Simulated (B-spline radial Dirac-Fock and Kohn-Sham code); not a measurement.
ΔSCF core binding energies without Breit or QED terms, calculated with a radial B-spline solver.

A sound run for the Pa³⁺ ion in the configuration [Rn] 5f2: The ground state converged in 10 iterations, with total energy -27273.02432 Ha, virial ratio 1.82281 and highest orbital energy -29.26 eV. ΔSCF binding energies: K (1s) 113330.7 eV, L3 (2p3/2) 16815.4 eV, M5 (3d5/2) 3477.3 eV.

A second run, with one unsound setting: The ground state had not converged after 63 iterations, with total energy -27273.01860 Ha, virial ratio 1.82290 and highest orbital energy -28.50 eV. ΔSCF binding energies: K (1s) 113330.8 eV, L3 (2p3/2) 16815.5 eV, M5 (3d5/2) 3477.4 eV (not all states converged, so these are not final).

```
iter   energy (Ha)        error
   1   -27266.91628861  3.46e+00
   2   -27272.20380404  2.20e-01
   3   -27272.26557470  2.10e-01
   4   -27272.32278313  2.01e-01
   5   -27272.37576103  1.92e-01
   6   -27272.42481610  1.83e-01
   7   -27272.47023375  1.75e-01
   8   -27272.51227877  1.67e-01
   9   -27272.55119684  1.60e-01
  17   -27272.77416252  1.12e-01
  25   -27272.89315126  8.06e-02
  33   -27272.95603544  5.83e-02
  41   -27272.98896410  4.21e-02
  49   -27273.00607464  3.03e-02
  57   -27273.01491615  2.19e-02
  63   -27273.01859768  1.79e-02
```

Task: Which fault fits the second run best?
A. damping too heavy
B. spline order too low
C. nuclear radius in wrong units
D. functional not served

Result: A. The input had damp = 0.97; ndamp = 100: damp is so close to 1 that the orbitals hardly move in each step.
